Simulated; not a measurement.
Computed with an electronic-structure code on PBE0-D4/def2-TZVP structures; ΔE is electronic, products minus reactants. CBS: MP2 limit from def2 TZ/QZ plus the TZ coupled-cluster correction, frozen cores. Each species was taken in one conformer, which may not be the lowest.

`BC([SiH3])OC` + `N[SiH]([SiH3])Cl` → `B[SiH]([SiH3])Cl` + `COC(N)[SiH3]`  (redistribution)

```json
{"species": "`BC([SiH3])OC`", "CCSD(T)/CBS(def2) energy (Eh)": "-470.51288"}
{"species": "`N[SiH]([SiH3])Cl`", "CCSD(T)/CBS(def2) energy (Eh)": "-1096.32520"}
{"species": "`B[SiH]([SiH3])Cl`", "CCSD(T)/CBS(def2) energy (Eh)": "-1066.34213"}
{"species": "`COC(N)[SiH3]`", "CCSD(T)/CBS(def2) energy (Eh)": "-500.43999"}
```

(1) Work out ΔE.

Largest T1 diagnostic among the species: 0.013.

Results:

(1) ΔE = (-1066.34213) + (-500.43999) − (-470.51288) − (-1096.32520) = 0.05596 Eh = +35.1 kcal/mol.

In def2-TZVPP, CCSD(T) changes the Hartree–Fock value by +3.1 kcal/mol (the triples alone add +0.6 kcal/mol) and MP2 changes it by +5.6 kcal/mol.

Wall-clock times of runs on species here: CCSD(T)/def2-TZVPP single point (4 runs), 2.7 to 7.1 min each. They ran on 2 to 4 threads of Arm Neoverse V1 or Arm Neoverse V2 (where recorded). Some shared hosts; development build.
